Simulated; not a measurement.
Species: Pa4+. Configuration: [Rn] 7s1 (not the ground configuration).

All-electron calculation, scalar-relativistic Kohn-Sham, PBEsol, spin-unpolarised, spherical densities, finite nucleus; Fermi nuclear charge, rms radius 5.6995 fm. Program: a radial shooting solver on a logarithmic mesh with Libxc functionals.

Energy parts (eV):
total: -739634.32
kinetic: 864827.03
electron-nucleus: -1864120.11
Hartree: 272017.75
exchange-correlation: -12359.00

Orbitals (lengths in bohr, moments of r in powers of bohr; r(90%) holds 90 % of the orbital's charge):
[
 {"orbital": "1s", "occ.": "2", "eigenvalue (eV)": "-112897.6", "r(90%)": "0.0257", "<r^4>": "2.079e-07", "<1/r>": "120.2", "<r^2>": "0.0002703"},
 {"orbital": "2s", "occ.": "2", "eigenvalue (eV)": "-21061.48", "r(90%)": "0.0910", "<r^4>": "0.00002863", "<1/r>": "28.32", "<r^2>": "0.004043"},
 {"orbital": "2p", "occ.": "6", "eigenvalue (eV)": "-17585.12", "r(90%)": "0.0885", "<r^4>": "0.00002575", "<1/r>": "23.81", "<r^2>": "0.003592"},
 {"orbital": "3s", "occ.": "2", "eigenvalue (eV)": "-5332.408", "r(90%)": "0.221", "<r^4>": "0.001011", "<1/r>": "10.45", "<r^2>": "0.02589"},
 {"orbital": "3p", "occ.": "6", "eigenvalue (eV)": "-4364.045", "r(90%)": "0.231", "<r^4>": "0.001195", "<1/r>": "9.180", "<r^2>": "0.02764"},
 {"orbital": "3d", "occ.": "10", "eigenvalue (eV)": "-3506.155", "r(90%)": "0.217", "<r^4>": "0.0009213", "<1/r>": "8.529", "<r^2>": "0.02299"},
 {"orbital": "4s", "occ.": "2", "eigenvalue (eV)": "-1382.740", "r(90%)": "0.466", "<r^4>": "0.02058", "<1/r>": "4.558", "<r^2>": "0.1199"},
 {"orbital": "4p", "occ.": "6", "eigenvalue (eV)": "-1066.013", "r(90%)": "0.506", "<r^4>": "0.02843", "<1/r>": "4.022", "<r^2>": "0.1396"},
 {"orbital": "4d", "occ.": "10", "eigenvalue (eV)": "-741.4124", "r(90%)": "0.539", "<r^4>": "0.03593", "<1/r>": "3.633", "<r^2>": "0.1527"},
 {"orbital": "4f", "occ.": "14", "eigenvalue (eV)": "-395.5663", "r(90%)": "0.562", "<r^4>": "0.04243", "<1/r>": "3.288", "<r^2>": "0.1537"},
 {"orbital": "5s", "occ.": "2", "eigenvalue (eV)": "-340.2682", "r(90%)": "0.961", "<r^4>": "0.3764", "<1/r>": "2.048", "<r^2>": "0.5183"},
 {"orbital": "5p", "occ.": "6", "eigenvalue (eV)": "-242.6242", "r(90%)": "1.09", "<r^4>": "0.6159", "<1/r>": "1.772", "<r^2>": "0.6572"},
 {"orbital": "5d", "occ.": "10", "eigenvalue (eV)": "-138.1422", "r(90%)": "1.30", "<r^4>": "1.254", "<1/r>": "1.471", "<r^2>": "0.9143"},
 {"orbital": "6s", "occ.": "2", "eigenvalue (eV)": "-86.6879", "r(90%)": "2.05", "<r^4>": "7.793", "<1/r>": "0.9060", "<r^2>": "2.360"},
 {"orbital": "6p", "occ.": "6", "eigenvalue (eV)": "-61.0826", "r(90%)": "2.45", "<r^4>": "15.69", "<1/r>": "0.7501", "<r^2>": "3.325"},
 {"orbital": "7s", "occ.": "1", "eigenvalue (eV)": "-31.8839", "r(90%)": "4.20", "<r^4>": "137.3", "<1/r>": "0.4274", "<r^2>": "10.03"}
]

The highest occupied level is 7s at -31.884 eV. Summed over all electrons, <r^2> = 54.06 bohr^2, which gives a Langevin (diamagnetic) susceptibility term of -42.8 x 10^-6 cm^3/mol. The electron density at the nucleus is 6.289e+06 e/bohr^3 (large components only).

Cost: the calculation behind this took 0.17 s (wall time) on one thread (processor not recorded).
